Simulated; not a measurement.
Values are calculated unless marked as measured or tabulated.
Species: V. Configuration: [Ar] 3d3 4p2 (not the ground configuration). Code: a radial shooting solver on a logarithmic mesh with Libxc functionals. Model: scalar-relativistic Kohn-Sham, SCAN, spin-polarised, spherical densities, finite nucleus; open shells are filled with parallel spins first; meta-GGA in the generalised Kohn-Sham scheme; Fermi nuclear charge, rms radius 3.6002 fm.

Normalised radial functions P(r) = r R(r), r in bohr:

```
   r/bohr * 2p down, o 3s down, + 3d up (the largest magnitude, 1.86, reaches the edge; | marks zero, & curves that meet)
 0.007577                             & o
  0.01002                             +* o
  0.01326                             +* o
  0.01755                             +*  o
  0.02304                             + *  o
  0.03048                             +   *o
  0.04033                             +    o*
  0.05336                             +   o    *
   0.0706                             + o          *
  0.09267                            o+                *
   0.1226                         o   |+                    *
   0.1622                      o      | +                       *
   0.2147                    o        |  +                       *
   0.2818                      o      |    +                   *
   0.3728                             o      +           *
   0.4933                             |       o+  *
   0.6527                             |    *     +   o
   0.8567                             | *         +    o
    1.134                             *           +o
      1.5                             *       o +
    1.984                             *  o   +
    2.605                             *o   +
    3.446                             &  +
     4.56                             &+
    6.033                             &
    7.919                             &
    10.48                             &
    13.86                             &
```

2p down: eigenvalue -510.10 eV, 0 radial nodes, <r> = 0.273 bohr, 90 % of the charge inside 0.449 bohr. 3s down: eigenvalue -72.844 eV, 2 radial nodes at r = 0.0870, 0.379 bohr, <r> = 0.951 bohr, 90 % of the charge inside 1.42 bohr. 3d up: eigenvalue -8.510 eV, 0 radial nodes, <r> = 1.38 bohr, 90 % of the charge inside 2.42 bohr.

The calculation behind this took 0.26 s (wall time) on one thread of Intel Xeon Platinum 8259CL. The host was shared with other jobs.
